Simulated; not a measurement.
The input (input.yaml):

```yaml
crystal:
  periodic: [false, false, false]
  atoms:
    - { symbol: O, position_ang: [-2.785394, -0.946787, 0.713129] }
    - { symbol: Si, position_ang: [-1.32341, -1.494351, -0.099488] }
    - { symbol: C, position_ang: [0.124886, -0.283717, 0.014788] }
    - { symbol: C, position_ang: [1.412785, -0.411874, 0.250741] }
    - { symbol: C, position_ang: [1.693775, 1.082771, 0.10512] }
    - { symbol: C, position_ang: [0.18212, 1.219588, -0.206891] }
    - { symbol: H, position_ang: [-2.911352, -0.019056, 0.382489] }
    - { symbol: H, position_ang: [-0.896396, -2.709681, 0.551266] }
    - { symbol: H, position_ang: [-1.617617, -1.678089, -1.511053] }
    - { symbol: H, position_ang: [2.077539, -1.224085, 0.386219] }
    - { symbol: H, position_ang: [2.001914, 1.640143, 0.966192] }
    - { symbol: H, position_ang: [2.349712, 1.351363, -0.765492] }
    - { symbol: H, position_ang: [-0.435041, 1.838847, 0.439424] }
    - { symbol: H, position_ang: [-0.050571, 1.488603, -1.24707] }
basis:
  gaussian: { orbitals: STO-3G }
hamiltonian:
  xc: pbe0
  dispersion: d4
md:
  timestep: 0.5
  n_steps: 250
  ensemble: nve
  temperature: 400.0
  initial_velocities: maxwell_boltzmann
  seed: 175628
scf:
  lower_state_search: "off"
```

Launched with:

```bash
$ dft run input.yaml --threads 1 --pin off --max-ram 2048MiB --backend cpu --events-out ev --progress --plain --runs-dir out
```

Hardware: 1 thread of Arm Neoverse V1, on a shared host.

Q: Roughly how long does this run take, and how much memory?

A: 10 min, with a peak of 0.21 GiB, for 251 ionic steps.
